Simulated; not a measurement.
A geometry optimisation was started from the structure below. C2H10OSi2 (intended: SMILES OC[SiH2]C[SiH3]), all coordinates scaled by 1.20.

```xyz
15

O     -3.5277    -0.3967     0.0819
C     -2.0319     0.2256    -0.3626
Si    -0.4776    -0.3389     1.1600
C      1.5014     0.5765     0.6331
Si     2.2988    -0.3345    -1.2539
H     -3.9429     0.3054     0.9503
H     -1.6841    -0.2875    -1.5402
H     -2.0873     1.5546    -0.4793
H     -0.9813     0.2637     2.7397
H     -0.3243    -2.0953     1.2319
H      1.3539     1.8889     0.4666
H      2.3629     0.3517     1.6225
H      2.4384    -2.0821    -1.0533
H      1.2120     0.0240    -2.5966
H      3.8898     0.3445    -1.6002
```
Charge 0, spin multiplicity 1.

Problem. Describe the outcome of relaxing it with PBE0/def2-TZVP, restricted.

Solution. After 19 energy evaluations the energy has fallen by 204.3 kcal/mol and the intended bonds are there. Against the start: Newly counted as bonds: O1–H6 (1.19 → 0.96 Å), C2–Si3 (2.25 → 1.89 Å), C2–H7 (1.33 → 1.09 Å), C2–H8 (1.34 → 1.10 Å), Si3–H9 (1.76 → 1.50 Å), Si3–H10 (1.76 → 1.49 Å), C4–H11 (1.33 → 1.10 Å), C4–H12 (1.33 → 1.10 Å), and the three Si5–H bonds. The end point (C1): minimum.

Final geometry:
```xyz
15

O     -3.0564    -0.1991     0.1076
C     -1.7499     0.1635    -0.3218
Si    -0.4323    -0.2639     0.9687
C      1.2547     0.4234     0.5246
Si     1.9964    -0.2283    -1.0672
H     -3.2235     0.2165     0.9574
H     -1.5668    -0.3926    -1.2452
H     -1.6966     1.2289    -0.5926
H     -0.9039     0.3183     2.2625
H     -0.3533    -1.7397     1.1407
H      1.1908     1.5153     0.4631
H      1.9449     0.1932     1.3439
H      2.1201    -1.7095    -1.0116
H      1.1296     0.1236    -2.2250
H      3.3463     0.3502    -1.3053
```

Bonds are judged by distance (1.2 times the sum of covalent radii, 1.32 for bridging hydrogen, 1.5 where pieces are held stiffly; atoms across a flat four-ring of two O, N, S or halogen bridges, and doubly bridged s-block atoms, are not joined).
